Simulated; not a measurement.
Computed with an electronic-structure code on PBE0-D4/def2-TZVP structures; ΔE is electronic, products minus reactants. CBS: MP2 limit from def2 TZ/QZ plus the TZ coupled-cluster correction, frozen cores. Functionals use def2-TZVPP. B3LYP here is the variant with VWN-RPA as its local correlation; programs differ in this. One conformer a species, not always the lowest.

Reaction (redistribution): `B[CH2][Al]([CH3])[CH3]` + `CB(C)CO` → `[CH3][Al]([CH3])[CH2]O` + `BCB(C)C`

```csv
level,ΔE (kJ/mol),difference from CCSD(T)/CBS
PBE-D4,51.3,1.8
r2SCAN-D4,53.1,3.6
PBE0-D4,51.8,2.3
B3LYP-D4,48.6,-0.9
ωB97X-V,47.9,-1.6
ωB97M-V,50.3,0.8
B2PLYP,49.3,-0.2
PBE,51.4,1.9
r2SCAN,53.1,3.6
PBE0,51.8,2.3
B3LYP,48.8,-0.7
HF/def2-TZVPP,44.8,-4.7
MP2/def2-TZVPP,50.8,1.3
SCS-MP2/def2-TZVPP,48.3,-1.2
CCSD/def2-TZVPP,49.0,-0.5
CCSD(T)/def2-TZVPP,50.2,0.7
HF/def2-QZVPP,44.5,-5.0
MP2/def2-QZVPP,50.3,0.8
SCS-MP2/def2-QZVPP,47.8,-1.7
HF/CBS(def2),44.5,-5.0
MP2/CBS(def2),50.1,0.6
CCSD/CBS(def2),48.3,-1.2
CCSD(T)/CBS,49.5,0
```

Largest T1 diagnostic among the species: 0.011.

In def2-TZVPP, CCSD(T) changes the Hartree–Fock value by +5.4 kJ/mol (the triples alone add +1.2 kJ/mol) and MP2 changes it by +6.0 kJ/mol.

CCSD(T)/CBS has its own doubt, a few kJ/mol and more with outer-core shells, so smaller differences from it don't rank the levels.

Wall times of runs on species here (14 to 15 atoms): PBE-D4/def2-TZVPP single point (4 runs), 3 to 4.4 s each; B3LYP-D4/def2-TZVPP single point (4 runs), 6 to 8 s each; MP2/def2-QZVPP single point (4 runs), 34 to 49 s each; CCSD(T)/def2-TZVPP single point (4 runs), 3.4 to 16 min each. They ran on 4 threads of various Arm Neoverse and Intel Xeon processors. The hosts were shared, so the times are rough. The program was a development build.
